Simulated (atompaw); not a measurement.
PBE PAW (atompaw) dataset for In (Z = 49), scalar-relativistic all-electron reference.

atompaw 4.2.0.5 was run on this input:

```
In 49
GGA-PBE scalarrelativistic loggrid 1500 logderivrange -3 5 201
5 5 4 0 0 0
5 1 0
0 0 0
c
c
c
c
v
c
c
c
v
c
c
1
2.90 2.60 2.60 2.70
y
-0.5
n
y
4.45
n
custom rrkj vanderbiltortho sinc
2 0 troulliermartins
2.90
1.90
2.90
2.90
PWSCFOUT
UPFDX 0.0125d0 UPFXMIN -7.d0 UPFZMESH 49.d0
END
```

Command:

```bash
atompaw < In.input > In.log
```

Output (summary file):

```
[... start of the log left out ...]
   5  1      0.0000000E+00 -6.1969884E-01

 Total energy
   Total                    :   -11762.87781217710835
   Valence                  :     -320.60037975927673

 PAW parameters:
       lmax =            1
         rc =    2.9232670655898763
        irc =         1119
   rc_shape =    2.6111219635890541
    rc_vloc =    2.6111219635890541
    rc_core =    2.7034406379508469
   Vloc: Norm-conserving Troullier-Martins with l= 2;e=   0.0000E+00
   Projector type: RRKJ pseudization + Vanderbilt ortho.
   Sinc^2 compensation charge shape zeroed at   2.6111E+00

 Number of basis functions     4
 No.   n  nodes  l      Energy         Cp coeff         Occ
  1    5    4    0   -0.1096993E+01  0.3516099E+00  0.2000000E+01
  2  999    5    0   -0.5000000E+00 -0.1168500E+00  0.0000000E+00
  3    5    3    1   -0.6196988E+00 -0.2773920E+01  0.0000000E+00
  4  999    4    1    0.4450000E+01  0.3054814E-01  0.0000000E+00

 Eigenvalues of overlap operator (in the basis of projectors):
    1       -1.21578641E-01
    2       -5.54238698E-03
    3        6.17906763E+00
    4        1.92649393E+01

The overlap operator has at least one negative eigenvalue!
It might be not positive definite...
Program is stopping.
This probably means that your projectors are too similar
or that your PAW basis is incomplete.
Advice: try to change your input parameters (f.i. : reference energies).
```

The run stopped because the overlap operator built from these waves and projectors is not positive definite.

The run took about 1.8 s on one core of a shared server CPU.
